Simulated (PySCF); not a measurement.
## How methods differ on the ionisation energy of Cm(71+)

Cm(71+) [Ar] 3d7 [3d3/2^4 3d5/2^3, M_J = 9/2] → Cm(72+) [Ar] 3d6 [3d3/2^4 3d5/2^2, M_J = 4], as a difference of total energies. All numbers are calculated (PySCF 2.14, the two-component X2C-1e Hamiltonian, in an even-tempered Gaussian basis (15 s from 26 bohr⁻², ratio 2.8; 13 p from 34 bohr⁻², ratio 2.8; 8 d from 34 bohr⁻², ratio 2.8; 3 f from 120 bohr⁻², ratio 3)). Correlated levels: [Ne] frozen; the 72 highest virtual spinors dropped. "Screened" scales the spin-orbit matrix elements by Boettger's factors to mimic the two-electron term; Breit and QED terms are absent.

```csv
method,ionisation energy (eV)
GHF (spin-free),8906.0
GMP2 (spin-free),8906.9
GHF (screened spin-orbit),8822.0
GMP2 (screened spin-orbit),8822.2
```

Breit and QED terms and the two-electron picture change are absent.

The spin-free rows relax to the high-spin LS determinant and lack the spin-orbit shift.

The labels give the starting determinants; with spin-orbit coupling the two ends relaxed to ⟨J²⟩ = 24.75, ⟨L²⟩ = 16.76, ⟨S²⟩ = 2.52 and ⟨J²⟩ = 20.00, ⟨L²⟩ = 14.02, ⟨S²⟩ = 2.75.

For comparison: 8820 ± 60 eV (theoretical estimate listed by NIST; NIST Atomic Spectra Database, ionization energies).
